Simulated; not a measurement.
A set of 12 reactions (group exchange), with CCSD(T)/CBS values in kJ/mol:

```tsv
reaction	ΔE
`[SeH][SnH2][SeH]` + `FC1C[SiH2]1` → `FC1([SeH])C[SiH2]1` + `[SeH][SnH3]`	116.2
`C=C[Si](F)(F)F` + `CO[SiH2]F` → `C=C[SiH](F)OC` + `F[SiH](F)F`	1.9
`[F][AlH2]` + `C=CCOC=C` → `C=[CH][AlH][F]` + `C=CCO`	-59.1
`B[SiH2]OCC` + `C#COC(C)F` → `BC(F)OC#C` + `CCO[SiH2]C`	-30.7
`BCC#C` + `[CH3][SbH][CH3]` → `[BH2][Sb]([CH3])[CH3]` + `C#CC`	-6.4
`BCCCl` + `[SiH3]C[SiH2]Cl` → `BC([SiH3])[SiH2]Cl` + `CCCl`	-31.3
`O=C(O)[SiH2][SeH]` + `CCC(C)Br` → `[SeH][SiH2]Br` + `CCC(C)C(=O)O`	-137.0
`CB(N)[SiH2]Cl` + `[CH3][GeH]([CH3])[Br]` → `[CH3][Ge]([CH3])([CH3])[Br]` + `NB[SiH2]Cl`	4.0
`CO[Si](Cl)(OC)[Se]C` + `CC=N` → `C[Se]CC=N` + `CO[SiH](Cl)OC`	106.0
`CO[SiH2][AlH][CH3]` + `CF` → `CO[SiH2]CF` + `[CH3][AlH2]`	9.1
`C[CH2][Mg][Br]` + `B1O[SiH2]1` → `CB1O[SiH2]1` + `[CH3][Mg][Br]`	-81.4
`O[CH2][GaH2]` + `C=N[SiH2]F` → `F[SiH2]/N=[CH]/[GaH2]` + CH₃OH	-21.0
```

Computed with an electronic-structure code on PBE0-D4/def2-TZVP structures; ΔE is electronic, products minus reactants. CCSD(T)/CBS adds triple-zeta CCSD(T) − MP2 to the extrapolated MP2 energy (def2 sets, frozen cores). This one scheme is used for every species. DFT in def2-TZVPP. B3LYP here is the variant with VWN-RPA as its local correlation; programs differ in this. Elements past krypton have def2 core potentials. For Br, Ga, Ge, Mg, Sb, Se, Sn outer-core shells are correlated without core-valence functions, which leaves a few kJ/mol of doubt a bond. Scalar relativity is left out up to krypton. Each species was taken in one conformer, which may not be the lowest. Close contacts that the SMILES don't draw, and that count in the energies: Ga···N 2.25 Å in `F[SiH2]/N=[CH]/[GaH2]`.

Task: Give the mean, mean absolute and largest difference (level minus CCSD(T)/CBS, kJ/mol) for: PBE-D4, r2SCAN-D4, PBE0-D4, B3LYP-D4, ωB97X-V, r2SCAN, B3LYP, SCS-MP2/def2-TZVPP, CCSD/def2-TZVPP, CCSD(T)/def2-TZVPP, MP2/def2-QZVPP, SCS-MP2/def2-QZVPP, HF/CBS(def2), CCSD/CBS(def2). (Estimate.)

Result: The calculation gave: 
```tsv
level	mean	mean absolute	largest
PBE-D4	2.7	5.0	10.8
r2SCAN-D4	0.9	3.4	8.8
PBE0-D4	2.3	3.8	8.8
B3LYP-D4	2.3	3.6	8.4
ωB97X-V	1.6	3.9	9.8
r2SCAN	0.9	3.0	-7.8
B3LYP	2.8	5.0	8.3
SCS-MP2/def2-TZVPP	-1.2	3.4	-8.0
CCSD/def2-TZVPP	-0.2	2.5	-6.9
CCSD(T)/def2-TZVPP	-0.7	2.1	-9.9
MP2/def2-QZVPP	-2.1	2.1	-5.1
SCS-MP2/def2-QZVPP	-0.8	2.5	-6.0
HF/CBS(def2)	2.8	7.8	-15.2
CCSD/CBS(def2)	0.5	1.6	-3.6
```

The largest T1 diagnostic in the set is 0.017, for `B1O[SiH2]1` (customary mark 0.02).

CCSD(T)/CBS is a level of theory with its own doubt, and the functionals carry their triple-zeta basis error, so these figures describe this set and don't rank the functionals.

Wall times of runs on species here (4 to 17 atoms): PBE-D4/def2-TZVPP single point (48 runs), 0.4 to 23 s each on 2 to 4 threads, plus one NVIDIA H100 GPU for 7 of the runs; B3LYP-D4/def2-TZVPP single point (48 runs), 0.45 to 28 s each on 2 to 4 threads, plus one NVIDIA H100 GPU for 7 of the runs; PBE0-D4/def2-TZVP relaxation (48 runs), 1.4 s to 2.8 min each on 2 to 4 threads, plus one NVIDIA H100 GPU for 8 of the runs; PBE0-D4/def2-TZVP vibrational analysis (32 runs), 3 s to 3.8 min each on 2 to 4 threads, plus one NVIDIA H100 GPU for 2 of the runs. They ran on various AMD EPYC, Arm Neoverse and Intel Xeon processors (where recorded). Some hosts and some GPUs were shared, and the program was a development build.
